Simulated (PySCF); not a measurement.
C₃H₇O, charge -1, singlet, at a GFN2-xTB geometry (in this run its highest filled SCF level lies above zero, so its values depend strongly on the basis, on diffuse functions most of all). Base run: DF-BLYP/aug-cc-pVDZ (PySCF).

The PySCF input:
```python
from pyscf import gto, scf, dft
import numpy

mol = gto.Mole()
mol.atom = '''
    O     0.07243737    1.40320982   -0.19733602
    C    -0.00374291    0.03902709    0.51456769
    H     0.67877388    1.90342080    0.35574421
    C    -1.29548155   -0.57666788   -0.04347091
    C     1.16825520   -0.77939168   -0.07495182
    H    -1.32161314   -0.69032542   -1.14781489
    H     1.15603930   -0.89633139   -1.17974156
    H    -2.15685030    0.03773779    0.23654104
    H     2.12944108   -0.31822607    0.18678398
    H    -1.44057069   -1.57307732    0.39121968
    H     1.16109647   -1.78668206    0.35908608
'''
mol.basis = 'aug-cc-pvdz'
mol.charge = -1
mol.verbose = 4
mol.build()
print('smallest overlap eigenvalue', numpy.linalg.eigvalsh(mol.intor('int1e_ovlp'))[0])

mf = dft.RKS(mol)
mf.xc = 'blyp'
mf = mf.density_fit(auxbasis='def2-universal-jkfit')
mf.kernel()
mf.analyze()
```

Variants of this job, named by their change (in each `scf.addons.remove_linear_dep_` call, `lindep` is set to the same value as `threshold`):

```csv
change,ΔE vs base (mEh),basis functions,orbitals kept,SCF cycles,outcome
base,0.000,155,155,13,converged
remove_linear_dep_ threshold = 1e-2,-,155,-,50,not converged
remove_linear_dep_ threshold = 1e-5,0.000,155,155,13,converged
remove_linear_dep_ threshold = 1e-3,-,155,-,50,not converged
cart = on,-3.902,163,163,13,converged
remove_linear_dep_ threshold = 1e-8,0.000,155,155,13,converged
remove_linear_dep_ threshold = 1e-6,0.000,155,155,13,converged
remove_linear_dep_ threshold = 1e-4,0.000,155,155,13,converged
```
